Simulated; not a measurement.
The numbers below are computed, except where a source is named.
The barium ion Ba4+, configuration [Kr] 4d10 5s2 5p3.75 5d0.25 (fractional occupations, a model configuration). Code: a radial shooting solver on a logarithmic mesh with Libxc functionals. Model: Dirac Kohn-Sham, PBE, spin-unpolarised, spherical densities, finite nucleus; open shells fill j = l - 1/2 first; Fermi nuclear charge, rms radius 4.8378 fm.

Unscreened Slater integrals over Kohn-Sham orbitals (eV). Large and small components are both included. Empty in this configuration: 5d5/2.

integral,value
"F0(5d3/2,5d3/2)",10.681
"F2(5d3/2,5d3/2)",5.7456
"F0(5d3/2,5p3/2)",11.827
"F2(5d3/2,5p3/2)",6.0558
"G1(5d3/2,5p3/2)",7.2458
"G3(5d3/2,5p3/2)",4.5558
"F0(5d3/2,5p1/2)",11.961
"G1(5d3/2,5p1/2)",6.9693
"F0(5d3/2,5s1/2)",12.299
"G2(5d3/2,5s1/2)",4.7439
"F0(5d3/2,5d5/2)",10.630
"F2(5d3/2,5d5/2)",5.7183
"G2(5d3/2,5d5/2)",5.7166
"G4(5d3/2,5d5/2)",3.8707
"F0(5p3/2,5p3/2)",13.621
"F2(5p3/2,5p3/2)",7.4288
"F0(5p3/2,5p1/2)",13.857
"G2(5p3/2,5p1/2)",7.5152
"F0(5p3/2,5s1/2)",14.457
"G1(5p3/2,5s1/2)",9.6926
"F0(5p3/2,5d5/2)",11.751
"F2(5p3/2,5d5/2)",5.9869
"G1(5p3/2,5d5/2)",7.1027
"G3(5p3/2,5d5/2)",4.4687
"F0(5p1/2,5p1/2)",14.110
"F0(5p1/2,5s1/2)",14.759
"G1(5p1/2,5s1/2)",10.154
"F0(5p1/2,5d5/2)",11.882
"G3(5p1/2,5d5/2)",4.2931
"F0(5s1/2,5s1/2)",15.537
"F0(5s1/2,5d5/2)",12.211
"G2(5s1/2,5d5/2)",4.6035
"F0(5d5/2,5d5/2)",10.581
"F2(5d5/2,5d5/2)",5.6927
"F4(5d5/2,5d5/2)",3.8550

The calculation behind this took 0.14 s of wall time on one thread (processor not recorded).
